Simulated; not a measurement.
Values are calculated unless marked as measured or tabulated.
Fe2+, 24 electrons, occupied as [Ne] 3s2 3p5.5 3d6 4d0.5 (fractional occupations, a model configuration).

Code: a radial shooting solver on a logarithmic mesh with Libxc functionals. Model: Dirac Kohn-Sham, PBE, spin-unpolarised, spherical densities, finite nucleus; open shells fill j = l - 1/2 first; Fermi nuclear charge, rms radius 3.7377 fm.

Energy parts (eV):
| part | energy |
|---|---|
| total | -34564.670 |
| kinetic | 35046.934 |
| electron-nucleus | -82155.482 |
| Hartree | 14037.438 |
| exchange-correlation | -1493.560 |

Orbitals (lengths in bohr, moments of r in powers of bohr):
orbital,occ.,eigenvalue (eV),<r^4>,small-component weight
1s1/2,2,-7024.235,0.00005430,8.75e-03
2s1/2,2,-844.5882,0.01234,1.61e-03
2p1/2,2,-731.8762,0.009167,1.59e-03
2p3/2,4,-719.3789,0.009574,1.57e-03
3s1/2,2,-118.4727,0.9138,3.51e-04
3p1/2,2,-85.4490,1.228,3.12e-04
3p3/2,3.5,-83.8888,1.280,3.07e-04
3d3/2,4,-31.1645,4.347,2.06e-04
3d5/2,2,-30.9962,4.417,2.05e-04
4d3/2,0.5,-8.8800,722.9,2.05e-05
4d5/2,0,-8.8686,726.8,2.05e-05

The highest occupied level is 4d3/2 at -8.880 eV. Summed over all electrons, <r^2> = 25.75 bohr^2, which gives a Langevin (diamagnetic) susceptibility term of -20.4 x 10^-6 cm^3/mol. The density falls to 0.001 e/bohr^3 at r = 3.54 bohr.

Timing: the calculation behind this needed 0.09 s of wall time on one thread of Arm Neoverse V2. The host was shared with other jobs.
